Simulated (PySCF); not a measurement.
## What settings do to a single point of [Bi2]+

The sound run of [Bi2]+ (doublet) uses PySCF 2.14.0, UKS B3LYP, Bi def2-SVP with ECP60; non-relativistic Hamiltonian with scalar-relativistic core potentials where named; density fitting; no spin-orbit coupling, grid (50, 194), threshold 1e-8 Eh and 55 cycles, at the relaxed geometry:

```xyz
2

Bi    0.0000    0.0000    1.3836
Bi    0.0000    0.0000   -1.3836
```

There Bi1 has a Mulliken charge of 0.50 e and the dipole about the centre of mass is 0.00 D. Each run below changes one thing and starts from free metal ions and neutral atoms unless it says otherwise; with 55 cycles, smearing, a level shift and second-order steps follow where DIIS fails, and their cycles count. Energy shifts count from the sound run.

```tsv
change	outcome	cycles	energy shift (eV)	largest force component (eV/Å)	charge on Bi1 (e)	dipole about the centre of mass (D)
grid (15, 26)	converged	21	3.05	5.67	0.50	0.00
```

Problem. One further run converged with energy shift (eV) 0.0966, largest force component (eV/Å) 1.28, charge on Bi1 (e) 0.50, dipole about the centre of mass (D) 0.00. Which change was it?
A. cycle limit 8
B. all coordinates × 1.05
C. start from a density of up to 30 smeared cycles (not counted)

Solution. B.

Problem. And the other changes listed?

Solution. 
| change | outcome | cycles | energy shift (eV) | largest force component (eV/Å) | charge on Bi1 (e) | dipole about the centre of mass (D) |
| --- | --- | --- | --- | --- | --- | --- |
| start from a density of up to 30 smeared cycles (not counted) | converged | 6 | 0.0000 | 0.00 | 0.50 | 0.00 |
| cycle limit 8 | converged | 6 | 0.0000 | 0.00 | 0.50 | 0.00 |

Unsound on purpose, so not properties of the compound: grid (15, 26).

Started from ions, an open shell can land on another state than the sound run's, and that then enters the shifts.

Forces carry noise of the integration grid, about 0.01 to 0.03 eV/Å.

Open shells may have lower solutions than the one found.

Timing: 6 timed runs behind this (inputs of 2 atoms) took 1.6 to 8 s of wall time each (median 1.7 s), on 2 threads of Intel Xeon Platinum 8259CL (Skylake/Cascade Lake). The hosts were shared with other jobs.
